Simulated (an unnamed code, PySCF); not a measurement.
H6AlNO3 (SMILES N.[OH][Al]([OH])[OH]), singlet, at a GFN2-xTB geometry (such geometries of metal compounds can be far from the true shape), with bond 10-8 at 1.4 times its length. Base run: CASSCF(6,4)/6-31G (PySCF).

PySCF was given this input:
```python
from pyscf import gto, scf, mcscf
import numpy

mol = gto.M(
    atom='''
Al   -0.19971216    0.14550727    0.17571499
O     0.07459538    1.68488435   -0.41941400
H     0.41376206    2.53446087   -0.18964096
O     0.47244505   -0.26892329    1.65069191
H     0.32009365   -0.76647262    2.43735808
O    -1.56740880   -0.67253604   -0.33351578
H    -2.38154926   -0.56750356   -0.79800845
N     1.17423871   -0.85553263   -1.03314360
H     0.99649208   -1.85071600   -0.99134936
H     2.48739075   -0.58932620   -0.57349396
H     1.07853107   -0.53464975   -1.98792356
''',
    basis='6-31g',
    verbose=3,
)

mf = scf.RHF(mol)
mf.kernel()
mc = mcscf.CASSCF(mf, 4, 6)
mc.fix_spin_(ss=0.0)
mc.kernel()
occ = numpy.linalg.eigvalsh(mc.fcisolver.make_rdm1(mc.ci, mc.ncas, mc.nelecas))[::-1]
ss = mc.fcisolver.spin_square(mc.ci, mc.ncas, mc.nelecas)[0]
print('natural occupations', occ.round(4), ' <S^2>', round(ss, 4))
```

Programs used: unnamed code, PySCF; a row that names a program was run with it.

Each row names what was changed in the base input (with any setting that the change needs).

| change | ΔE vs base (kcal/mol) | natural occupations | <S^2> of the state |
|---|---|---|---|
| base | 0.000 | 2.00 2.00 1.93 0.07 | 0.00 |
| orbitals = fixed (CASCI) | 21.81 | 2.00 2.00 2.00 0.00 | 0.00 |
| start = MP2 natural orbitals | -0.083 | 2.00 2.00 1.93 0.07 | 0.00 |
| orbitals = fixed (CASCI); correction = SC-NEVPT2 | ? | 2.00 2.00 2.00 0.00 | 0.00 |
| conv_tol = 1e-5 | 21.81 | 2.00 2.00 2.00 0.00 | 0.00 |
| code = unnamed | -0.065 | - | - |
| code = unnamed; correction = SC-NEVPT2, all electrons | ? | - | - |
| solver = newton | ? | ? | 0.00 |
| state_average = 2 states | 6.52 | - | - |
| active space = 2 electrons, 3 orbitals | 0.291 | 1.93 0.07 0.00 | 0.00 |
| active space = 6 electrons, 7 orbitals | -35.25 | 1.98 1.98 1.97 0.02 0.02 0.02 0.00 | 0.00 |

Task: What belongs in the gaps?

Result: 
- orbitals = fixed (CASCI); correction = SC-NEVPT2, ΔE vs base (kcal/mol): -309.4
- code = unnamed; correction = SC-NEVPT2, all electrons, ΔE vs base (kcal/mol): -312.8
- solver = newton, ΔE vs base (kcal/mol): 13.19
- solver = newton, natural occupations: 2.00 2.00 1.99 0.01

Active orbitals are taken around the Fermi level unless the row says otherwise; CASSCF can end in different local minima, and two programs can end on different orbitals. State-averaged rows give the lowest state.
